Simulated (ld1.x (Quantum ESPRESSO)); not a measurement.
**Pseudopotential generation for europium (Eu): TM, LDA (PZ), fully relativistic.**

Eu (Z = 63), norm-conserving Troullier–Martins (Kleinman–Bylander form), made with ld1.x (Quantum ESPRESSO) 7.5 (LDA (PZ), fully relativistic). Core [Kr] 4d10 4f6, reference 5s2 5p6 5d1 6s2 6p0. Waves: 5s (bound): rc 1.45 bohr; 5p (bound): rc 2.50 bohr; 5d (bound): rc 3.00 bohr. Local part: all-electron potential smoothed inside 1.40 bohr (lloc = -1). Core correction: a·sin(br)/r model core inside 1.20 bohr.

Open shells are filled in proportion to 2j + 1 (rel_dist='average').

Occupied shells without a wave of their own: 6s. They enter only through the test configuration that unscreens the potential, and ld1.x also counts them in the model core charge.

All-electron outer shells of the reference configuration (LDA (PZ), scalar-relativistic, ld1.x):

```csv
shell,level (eV),outermost node (bohr),outermost maximum (bohr)
4d,-141.45,0.27,0.57
5s,-48.35,0.67,1.21
5p,-26.73,0.72,1.38
4f,-8.57,–,0.58
6s,-4.21,1.63,3.38
5d,-2.79,0.81,2.00
6p,-1.40,1.96,4.63
```

(1) Is a potential produced?

Results:

(1) No. ld1.x (Quantum ESPRESSO) 7.5 stopped with "run_pseudo: Errors in PS-KS equation": the pseudo-atom solver did not find the valence states with the expected number of nodes, which is the usual sign of a ghost state. Before that it printed "Warning: n=2, l=0 expected 1 nodes, found 2".

The run behind this lasted 1.1 s of wall time on one thread (processor not recorded).
